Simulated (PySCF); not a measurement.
C2H5Zn (SMILES C[CH2][Zn]), doublet, geometry from GFN2-xTB (such geometries of metal compounds can be far from the true shape) (the spin is typed, not shown lowest).

Input for PySCF:
```python
from pyscf import gto, scf
import numpy

mol = gto.M(
    atom='''
Zn    0.44032735    0.70016093    0.50050119
C    -0.02634732   -1.21256902   -0.53898933
C    -1.41647195   -1.15377456   -1.13236481
H     0.05574648   -2.01250868    0.19634804
H     0.72754669   -1.35642125   -1.31249709
H    -1.50226420   -0.34818435   -1.86207090
H    -2.17096995   -1.00124970   -0.36017584
H    -1.66296377   -2.08840244   -1.64851511
''',
    basis='aug-cc-pvdz',
    spin=1,
    verbose=4,
)
print('smallest overlap eigenvalue', numpy.linalg.eigvalsh(mol.intor('int1e_ovlp'))[0])

mf = scf.UHF(mol)
mf = mf.density_fit(auxbasis='def2-universal-jkfit')
mf.kernel()
```

### Question
What does this run give for the nuclear repulsion energy, dipole moment, total energy, Mulliken (on the basis functions themselves) charges in atom order, <S^2>?

### Answer

| Item | Result |
|---|---|
| nuclear repulsion energy | 135.6837 Eh |
| dipole moment | 0.23 D |
| total energy | -1856.4525 Eh |
| Mulliken (on the basis functions themselves) charges in atom order | Zn1 0.28, C2 0.08, C3 0.23, H4 -0.16, H5 -0.16, H6 -0.10, H7 -0.10, H8 -0.07 |
| <S^2> | 0.808 |

These values belong to the state on which the SCF converged, which isn't shown to be the lowest. Mulliken charges are unreliable with diffuse functions such as those of this basis: the positive carbons and negative hydrogens are an artefact of the partitioning, not the true bond polarity.
